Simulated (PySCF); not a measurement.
Choosing a molecule for a target property.

Species are written as SMILES; each is one conformer at its optimised geometry, gas phase, non-relativistic unless stated; the electronic structure was computed with PySCF and density fitting.

Dipoles, sizes and rotational constants follow the conformer. The torsions of the flexible species, by atom-mapped SMILES:
- `[CH2:1]=[CH:2][C@@H:3]1[CH2:4][O:5]1`: C1–C2–C3–C4 -145°
- `[CH3:1][CH:2]([CH3:3])[CH2:4][P:5]([CH3:6])[c:7]1[cH:8][cH:9][cH:10][cH:11][cH:12]1`: C1–C2–C4–P5 173°, C2–C4–P5–C6 -169°, C4–P5–C7–C8 -54°
- `[CH3:1][O:2][SiH2:3][O:4][C:5]([CH3:6])=[O:7]`: C1–O2–Si3–O4 180°, O2–Si3–O4–C5 180°, Si3–O4–C5–C6 180°

Question: Wanted: static isotropic polarisability above 90 au (CAM-B3LYP/def2-SVPD) and lowest triplet excitation (Tamm–Dancoff) below 4.4 eV (TDA CAM-B3LYP/def2-SVPD), at PBE0-D3(BJ)/def2-SVP geometries. Which candidate meets both?
A. `F[SiH2][SiH3]`
B. `C[Si](C)(N=C=S)C`
C. `O=S1(=O)C=CC=C1`
D. `CO[SiH2]OC(C)=O`
E. `CC(C)CP(C)c1ccccc1`
F. `C=C[C@@H]1CO1`
G. `O=C1CCC1`

Answer: E. Computed values:
```
           species  static isotropic polarisability  lowest triplet excitation (Tamm–Dancoff)
          O=C1CCC1                          48.8 au                                   3.79 eV
     C=C[C@@H]1CO1                          52.9 au                                   4.21 eV
     F[SiH2][SiH3]                          58.4 au                                   5.79 eV
   O=S1(=O)C=CC=C1                          67.9 au                                   2.64 eV
   CO[SiH2]OC(C)=O                          72.2 au                                   5.38 eV
  C[Si](C)(N=C=S)C                         106.8 au                                   4.49 eV
CC(C)CP(C)c1ccccc1                         154.9 au                                   4.02 eV
```

Question: Wanted: vertical ionisation energy between 9.7 eV and 9.9 eV (ΔSCF CAM-B3LYP/def2-SVPD) and electronic spatial extent ⟨r²⟩ about the centre of nuclear charge below 1000 bohr² (CAM-B3LYP/def2-SVPD), at PBE0-D3(BJ)/def2-SVP geometries. Which candidate meets both?
A. `S1(=O)(=O)C=CC=C1`
B. `O=C1CCC1`
C. `C[Si](C)(C)N=C=S`
D. `C=C[C@@H]1CO1`

Answer: D. Computed values:
```csv
species,vertical ionisation energy,electronic spatial extent ⟨r²⟩ about the centre of nuclear charge
C[Si](C)(C)N=C=S,9.24 eV,1607 bohr²
O=C1CCC1,9.65 eV,378 bohr²
C=C[C@@H]1CO1,9.76 eV,444 bohr²
S1(=O)(=O)C=CC=C1,9.99 eV,684 bohr²
```

Question: Wanted: smallest rotational constant above 3.3 GHz (PBE0-D3(BJ)/def2-SVP) and dipole moment above 1.4 D (CAM-B3LYP/def2-SVPD), at PBE0-D3(BJ)/def2-SVP geometries. Which candidate meets both?
A. `O=C1CCC1`
B. `C(C)(CP(c1ccccc1)C)C`
C. `CO[SiH2]OC(C)=O`
D. `O1[C@@H](C1)C=C`
E. `C[Si](C)(C)N=C=S`
F. `O=S1(=O)C=CC=C1`

Answer: A. Computed values:
| species | smallest rotational constant | dipole moment |
| --- | --- | --- |
| C(C)(CP(c1ccccc1)C)C | 0.469 GHz | 1.27 D |
| C[Si](C)(C)N=C=S | 0.768 GHz | 3.76 D |
| CO[SiH2]OC(C)=O | 0.905 GHz | 1.48 D |
| O=S1(=O)C=CC=C1 | 2.075 GHz | 5.32 D |
| O1[C@@H](C1)C=C | 3.048 GHz | 1.92 D |
| O=C1CCC1 | 3.610 GHz | 3.21 D |

Question: Wanted: lowest singlet excitation above 6.4 eV (TDDFT CAM-B3LYP/def2-SVPD) and HOMO energy below -8 eV (CAM-B3LYP/def2-SVPD), at PBE0-D3(BJ)/def2-SVP geometries. Which candidate meets both?
A. `C=C[C@@H]1CO1`
B. `O=S1(=O)C=CC=C1`
C. `P(C)(CC(C)C)c1ccccc1`
D. `C[Si](N=C=S)(C)C`
E. `CO[SiH2]OC(C)=O`

Answer: A. Computed values:
| species | lowest singlet excitation | HOMO energy |
| --- | --- | --- |
| O=S1(=O)C=CC=C1 | 4.31 eV | -9.17 eV |
| C[Si](N=C=S)(C)C | 5.05 eV | -8.41 eV |
| P(C)(CC(C)C)c1ccccc1 | 5.16 eV | -7.73 eV |
| CO[SiH2]OC(C)=O | 5.88 eV | -9.74 eV |
| C=C[C@@H]1CO1 | 6.92 eV | -8.83 eV |

Wall-clock times: TDDFT CAM-B3LYP/def2-SVPD (7 runs, 8 to 29 atoms), 9.8 s to 5 min each; PBE0-D3(BJ)/def2-SVP geometry optimisation (6 runs, 11 to 29 atoms), 14 s to 4.9 min each. They ran on one thread of various AMD EPYC and Arm Neoverse processors (where recorded). Each time covers all that its run computed. Some hosts were shared, so the times are rough.
